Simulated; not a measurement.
Task: Charge is removed step by step from the 3d up level of the titanium ion Ti2+, starting from [Ar] 3d(up 2, down 0). Code: a radial shooting solver on a logarithmic mesh with Libxc functionals. Model: non-relativistic Kohn-Sham, PBE, spin-polarised, spherical densities, point nucleus. At the starting occupation the eigenvalue is -20.533 eV. Estimate the energy to remove one whole electron from this level, the eigenvalue at the end, and how far E(n) bends from a straight line.

Result: Delta-SCF 27.733 eV; final eigenvalue -35.367 eV; the deviation from the straight line is -1.856 eV at 0.5 electron removed, the largest on the grid computed. Slater's transition state (half an electron removed) gives 27.625 eV. Integrating minus the eigenvalue over the occupation (Janak's theorem) gives 27.733 eV. The mean slope of the eigenvalue, de/dn, is 14.8 eV per electron. Ionisation energy of Ti2+ in the NIST Atomic Spectra Database: 27.492 eV (measured).

Cost: 5 timed runs behind this needed 0.09 s of wall time each, on one thread (processor not recorded).
